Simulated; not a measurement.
Consider the ligand exchange at a Ga–O bond: `CC[O][GaH2]` + PH₃ → `[PH2][GaH2]` + `CCO`.

Computed with an electronic-structure code on PBE0-D4/def2-TZVP structures; ΔE is electronic, products minus reactants. CBS: MP2 limit from def2 TZ/QZ plus the TZ coupled-cluster correction, frozen cores. This one scheme is used for every species. Functionals use def2-TZVPP. For Ga outer-core shells are correlated without core-valence functions, which leaves a few kJ/mol of doubt a bond. Scalar relativity is left out up to krypton. One conformer a species, not always the lowest.

`CC[O][GaH2]`:

Z-matrix (Å, degrees):
```
C
C 1 1.512
H 1 1.093 2 110.0
H 1 1.094 2 111.5 3 119.6
H 1 1.094 2 111.5 3 -119.6
O 2 1.403 1 115.5 3 -180.0
H 2 1.098 1 109.3 3 -58.0
H 2 1.098 1 109.3 3 58.1
Ga 6 1.780 2 131.5 1 0.0
H 9 1.561 6 120.8 2 -0.0
H 9 1.557 6 111.0 2 -179.9
```

PH₃:

```xyz
4

P    -0.474    0.237    0.237
H     0.833    0.437    0.754
H    -0.066    0.490   -1.100
H    -0.292   -1.165    0.109
```

`[PH2][GaH2]`:

Z-matrix (Å, degrees):
```
P
Ga 1 2.309
H 1 1.419 2 95.4
H 1 1.419 2 95.4 3 -95.9
H 2 1.568 1 119.2 3 -44.7
H 2 1.569 1 119.2 3 140.6
```

`CCO`:

```xyz
9

C    -0.753    0.500   -0.133
C     0.257   -0.526    0.334
O     1.351   -0.663   -0.550
H    -1.607    0.542    0.548
H    -1.118    0.253   -1.132
H    -0.309    1.500   -0.169
H    -0.204   -1.516    0.383
H     0.603   -0.282    1.349
H     1.780    0.193   -0.630
```

Task: Is it downhill or uphill in electronic energy at CCSD(T)/CBS, and by how much? (Estimate.)

Result: Computed: Uphill: ΔE = +14.5 kJ/mol.

Task: What do these levels give: r2SCAN0-D4, B2PLYP, r2SCAN, CAM-B3LYP, LC-ωPBE, SCS-MP2/def2-QZVPP? (Best estimate.)

Result: Computed: r2SCAN0-D4 8.9, B2PLYP 17.8, r2SCAN 12.5, CAM-B3LYP 19.1, LC-ωPBE 10.3, SCS-MP2/def2-QZVPP 20.9 kJ/mol.

Task: What do rigid-rotor, harmonic-oscillator terms from PBE0-D4/def2-TZVP frequencies (298.15 K, 1 bar) make of the CCSD(T)/CBS value? (Best estimate.)

Result: Computed: ΔZPE = +7.7 kJ/mol, ΔH = +21.3 kJ/mol, ΔS = 12 J/(mol·K), ΔG = +17.6 kJ/mol.

Largest T1 diagnostic among the species: 0.014.

From r2SCAN to r2SCAN0 (25 % exact exchange), in def2-TZVPP and without D4, ΔE moves by −4.5 kJ/mol. The D4 term adds +3.9 kJ/mol with B3LYP and +2.2 kJ/mol with PBE0; it sums over pairs of atoms, weighted by their polarisabilities, and B3LYP, whose exchange is more repulsive, gets the larger term. At CCSD(T), def2-SVP lies +16.1 kJ/mol from the extrapolated value and def2-TZVPP +3.7 kJ/mol.

B3LYP here is the variant with VWN-RPA as its local correlation; programs differ in this.

Wall-clock times of runs on species here (4 to 11 atoms): CCSD(T)/def2-SVP single point (4 runs), 0.2 to 7 s each; LC-wPBE/def2-TZVPP single point (2 runs), 2.6 to 2.9 s each; r2SCAN0-D4/def2-TZVPP single point (4 runs), 1.4 to 5.5 s each; MP2/def2-QZVPP single point (3 runs), 15 to 35 s each; PBE0-D4/def2-TZVP relaxation (4 runs), 2.5 to 44 s each; PBE0-D4/def2-TZVP vibrational analysis (4 runs), 8.5 s to 2.6 min each. They ran on 2 to 4 threads of Arm Neoverse N1 (where recorded). Some hosts were shared with other jobs. The program was a development build.
